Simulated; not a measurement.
All-electron atom: Ac+ in [Rn] 7s2 (the NIST ground configuration).

All-electron calculation, scalar-relativistic Kohn-Sham, r2SCAN, spin-polarised, spherical densities, finite nucleus; meta-GGA in the generalised Kohn-Sham scheme; Fermi nuclear charge, rms radius 5.6697 fm. Program: a radial shooting solver on a logarithmic mesh with Libxc functionals.

Energy parts (Ry):
total: -51388.7052
kinetic: 59593.5612
electron-nucleus: -129313.2363
Hartree: 19220.9098
exchange-correlation: -889.9399

Orbitals (lengths in bohr, moments of r in powers of bohr; r(90%) holds 90 % of the orbital's charge):
\begin{tabular}{lrrrr}
orbital & occ. & eigenvalue (Ry) & <r> & r(90%) \\ \hline
1s & 2 & -7873.251 & 0.01433 & 0.0265 \\
2s & 2 & -1456.532 & 0.06020 & 0.0939 \\
2p & 6 & -1223.635 & 0.05562 & 0.0909 \\
3s & 2 & -364.6627 & 0.1552 & 0.228 \\
3p & 6 & -299.1858 & 0.1587 & 0.237 \\
3d & 10 & -239.1867 & 0.1443 & 0.223 \\
4s & 2 & -91.62829 & 0.3376 & 0.483 \\
4p & 6 & -70.12937 & 0.3621 & 0.523 \\
4d & 10 & -47.33973 & 0.3772 & 0.558 \\
4f & 14 & -22.86370 & 0.3789 & 0.590 \\
5s & 2 & -20.14665 & 0.7161 & 1.01 \\
5p & 6 & -13.66995 & 0.8054 & 1.15 \\
5d & 10 & -6.54158 & 0.9609 & 1.41 \\
6s & 2 & -3.58165 & 1.604 & 2.28 \\
6p & 6 & -2.03765 & 1.958 & 2.82 \\
7s & 2 & -0.68152 & 3.984 & 5.68 \\
\end{tabular}

The highest occupied level is 7s at -9.273 eV. The electron density at the nucleus is 5.308e+06 e/bohr^3 (large components only).

Cost: the calculation behind this needed 0.37 s of wall time on one thread (processor not recorded).
